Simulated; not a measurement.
Th, 90 electrons, occupied as [Rn] 6d2 7s2. All-electron calculation, scalar-relativistic Kohn-Sham, PBEsol, spin-unpolarised, spherical densities, point nucleus; hard spherical wall at 10 bohr. Program: a radial shooting solver on a logarithmic mesh with Libxc functionals.

Normalised radial functions P(r) = r R(r), r in bohr:

r,5d,6p
0.003097,0.0004,0.0118
0.003605,0.0007,0.0149
0.004231,0.0010,0.0191
0.004925,0.0015,0.0241
0.005734,0.0023,0.0302
0.006728,0.0034,0.0381
0.007833,0.0051,0.0472
0.009192,0.0077,0.0586
0.0107,0.0113,0.0712
0.01256,0.0168,0.0864
0.01462,0.0244,0.1022
0.01702,0.0351,0.1186
0.01997,0.0508,0.1354
0.02325,0.0714,0.1489
0.02729,0.1004,0.1580
0.03176,0.1364,0.1584
0.03728,0.1840,0.1465
0.04339,0.2382,0.1202
0.05052,0.2992,0.0772
0.05928,0.3654,0.0146
0.06902,0.4214,-0.0565
0.08099,0.4593,-0.1330
0.09429,0.4591,-0.1920
0.1106,0.4029,-0.2200
0.1288,0.2844,-0.1981
0.15,0.1019,-0.1217
0.176,-0.1407,0.0083
0.2049,-0.3803,0.1500
0.2404,-0.5821,0.2706
0.2799,-0.6650,0.3107
0.3284,-0.5893,0.2421
0.3824,-0.3524,0.0760
0.4451,0.0121,-0.1448
0.5224,0.4560,-0.3577
0.6081,0.8414,-0.4621
0.7136,1.1181,-0.4122
0.8308,1.2098,-0.2097
0.9749,1.1290,0.1132
1.135,0.9318,0.4401
1.321,0.6845,0.7037
1.551,0.4360,0.8524
1.805,0.2504,0.8554
2.118,0.1209,0.7400
2.466,0.0520,0.5685
2.894,0.0180,0.3797
3.369,0.0054,0.2296
3.922,0.0013,0.1229
4.602,0.0002,0.0549
5.358,0.0000,0.0218
6.288,0.0000,0.0068
7.32,0.0000,0.0018
8.59,0.0000,0.0003
10,0.0000,0.0000

5d: eigenvalue -90.723 eV, 2 radial nodes at r = 0.161, 0.443 bohr, <r> = 0.929 bohr, 90 % of the charge inside 1.35 bohr. 6p: eigenvalue -23.210 eV, 4 radial nodes at r = 0.0613, 0.174, 0.404, 0.925 bohr, <r> = 1.88 bohr, 90 % of the charge inside 2.70 bohr.

The calculation behind this needed 0.17 s (wall time) on one thread (processor not recorded).
